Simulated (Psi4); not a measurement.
H₆Al₂O₄, singlet, at the geometry of the source list; Psi4 with CCSD(T)/STO-3G.

Psi4 was given this input:
```
memory 2 GB

molecule {
0 1
  Al    1.26630000   -0.06190000   -0.02220000
  Al   -1.27150000    0.06080000    0.02700000
  H    -0.05730000    1.22750000    0.02390000
  O     2.01580000   -0.00290000    1.43080000
  H     2.37770000    0.03930000    2.30090000
  O     1.95360000    0.01740000   -1.50510000
  H     2.25900000    0.03590000   -2.39800000
  H     0.05300000   -1.22380000   -0.00660000
  O    -1.97770000   -0.03540000    1.49980000
  H    -2.26760000   -0.07650000    2.39730000
  O    -2.01000000    0.01600000   -1.43230000
  H    -2.34130000    0.00360000   -2.31550000
}

set basis sto-3g
set freeze_core true
set mp2_type conv
set scf_type pk
set puream true
set d_convergence 1e-8

energy('ccsd(t)')
print_variables()
```

Question: Predict the main parts of the log of this Psi4 run.

Answer: 
```
   => Loading Basis Set <=

    Name: STO-3G
    Role: ORBITAL
    Keyword: BASIS

         ---------------------------------------------------------
                                   SCF
               by Justin Turney, Rob Parrish, Andy Simmonett
                          and Daniel G. A. Smith
                              RHF Reference
         ---------------------------------------------------------

  ==> Geometry <==

    Molecular point group: c1
    Full point group: C1

    Geometry (in Angstrom), charge = 0, multiplicity = 1:

       Center              X                  Y                   Z               Mass
    ------------   -----------------  -----------------  -----------------  -----------------
         AL           1.269601299195    -0.061077287827    -0.022383576686    26.981538530000
         AL          -1.268198700805     0.061622712173     0.026816423314    26.981538530000
         H           -0.053998700805     1.228322712173     0.023716423314     1.007825032230
         O            2.019101299195    -0.002077287827     1.430616423314    15.994914619570
         H            2.381001299195     0.040122712173     2.300716423314     1.007825032230
         O            1.956901299195     0.018222712173    -1.505283576686    15.994914619570
         H            2.262301299195     0.036722712173    -2.398183576686     1.007825032230
         H            0.056301299195    -1.222977287827    -0.006783576686     1.007825032230
         O           -1.974398700805    -0.034577287827     1.499616423314    15.994914619570
         H           -2.264298700805    -0.075677287827     2.397116423314     1.007825032230
         O           -2.006698700805     0.016822712173    -1.432483576686    15.994914619570
         H           -2.337998700805     0.004422712173    -2.315683576686     1.007825032230

  Running in c1 symmetry.

  Rotational constants: A =      0.10323  B =      0.04619  C =      0.03230 [cm^-1]
  Rotational constants: A =   3094.80874  B =   1384.65497  C =    968.46259 [MHz]
  Nuclear repulsion =  361.328572637017317

  Charge       = 0
  Multiplicity = 1
  Electrons    = 64
  Nalpha       = 32
  Nbeta        = 32

  ==> Algorithm <==

  SCF Algorithm Type is PK.
  DIIS enabled.
  MOM disabled.
  Fractional occupation disabled.
  Guess Type is SAD.
  Energy threshold   = 1.00e-08
  Density threshold  = 1.00e-08
  Integral threshold = 1.00e-12

  ==> Primary Basis <==

  Basis Set: STO-3G
    Blend: STO-3G
    Number of shells: 28
    Number of basis functions: 44
    Number of Cartesian functions: 44
    Spherical Harmonics?: true
    Max angular momentum: 1

  ==> Integral Setup <==

  Using in-core PK algorithm.
   Calculation information:
      Number of atoms:                  12
      Number of AO shells:              28
      Number of primitives:             84
      Number of atomic orbitals:        44
      Number of basis functions:        44

      Integral cutoff                 1.00e-12
      Number of threads:                 1

  Performing in-core PK
  Using 981090 doubles for integral storage.
  We computed 63717 shell quartets total.
  Whereas there are 82621 unique shell quartets.

  ==> DiskJK: Disk-Based J/K Matrices <==

    J tasked:                  Yes
    K tasked:                  Yes
    wK tasked:                  No
    Schwarz Cutoff:          1E-12

  Minimum eigenvalue in the overlap matrix is 3.0906762810E-01.
  Reciprocal condition number of the overlap matrix is 1.4326643583E-01.
    Using symmetric orthogonalization.

  ==> Pre-Iterations <==

  SCF Guess: Superposition of Atomic Densities via on-the-fly atomic UHF (no occupation information).

   -------------------------
    Irrep   Nso     Nmo
   -------------------------
     A         44      44
   -------------------------
    Total      44      44
   -------------------------

  ==> Iterations <==

                        Total Energy        Delta E     RMS |[F,P]|

[...]
  @RHF Final Energy:  -776.88617752294044
    Total Energy =                       -776.8861775229404429
[...]
     5        -0.204923793030406    9.136e-04    0.012892    0.052667    0.052667    0.123168
     6        -0.204927933039700    2.636e-04    0.012915    0.052808    0.052808    0.123166
     7        -0.204928198883637    1.074e-04    0.012920    0.052828    0.052828    0.123164
     8        -0.204927243077550    4.535e-05    0.012919    0.052818    0.052818    0.123164
     9        -0.204927774376590    1.667e-05    0.012919    0.052815    0.052815    0.123164
    10        -0.204927771419118    6.704e-06    0.012919    0.052813    0.052813    0.123165
    11        -0.204927795658645    2.117e-06    0.012919    0.052812    0.052812    0.123164
    12        -0.204927739167878    7.759e-07    0.012919    0.052812    0.052812    0.123164
    13        -0.204927701753660    3.036e-07    0.012919    0.052812    0.052812    0.123164
    14        -0.204927696246994    1.170e-07    0.012919    0.052812    0.052812    0.123164
    15        -0.204927694275154    5.535e-08    0.012919    0.052812    0.052812    0.123164

    Iterations converged.

    Largest TIA Amplitudes:
             10   1         0.0516251496
             11   5         0.0218297122
             14   3        -0.0165283465
             12   4        -0.0163881186
             11   0         0.0152933093
              9   7         0.0152791733
             17   7        -0.0146839609
              8   3         0.0139848231
             14   2         0.0137530239
              5   0         0.0108044471

    Largest TIjAb Amplitudes:
      9   9   3   3        -0.0336226770
      9  17   3   3        -0.0299912140
     17   9   3   3        -0.0299912140
     17  17   3   3        -0.0286610859
      9   9   1   1        -0.0222588260
      8   8   3   3        -0.0212106119
      9  17   3   2        -0.0192644688
     17   9   2   3        -0.0192644688
      9  17   2   3        -0.0182445940
     17   9   3   2        -0.0182445940

    SCF energy       (wfn)                    = -776.886177522940443
    Reference energy (file100)                = -776.886177522938624

    Opposite-spin MP2 correlation energy      =   -0.138544131170010
    Same-spin MP2 correlation energy          =   -0.027862890656747
    Singles MP2 correlation energy            =   -0.000000000000000
    MP2 correlation energy                    =   -0.166407021826756
      * MP2 total energy                      = -777.052584544765409

    Opposite-spin CCSD correlation energy     =   -0.175465330457959
    Same-spin CCSD correlation energy         =   -0.029462363817194
    Singles CCSD correlation energy           =    0.000000000000000
    CCSD correlation energy                   =   -0.204927694275154
      * CCSD total energy                     = -777.091105217213794

            **************************
            *                        *
            *        CCTRIPLES       *
            *                        *
            **************************

    Wave function   =    CCSD_T
    Reference wfn   =      RHF

    Nuclear Rep. energy (wfn)                =  361.328572637017317
    SCF energy          (wfn)                = -776.886177522940443
    Reference energy    (file100)            = -776.886177522938624
    CCSD energy         (file100)            =   -0.204927694275154
    Total CCSD energy   (file100)            = -777.091105217213794

    Number of ijk index combinations:             1140
    Approx. words needed per explicit thread:            6912
    Number of threads for explicit ijk threading:    1

    MKL num_threads set to 1 for explicit threading.

    (T) energy                                =   -0.007449087285064
      * CCSD(T) total energy                  = -777.098554304498862

  Variable Map:
  ----------------------------------------------------------------------------
[...]
  Array Variable Map:
  ----------------------------------------------------------------------------
[...]
[...]
```
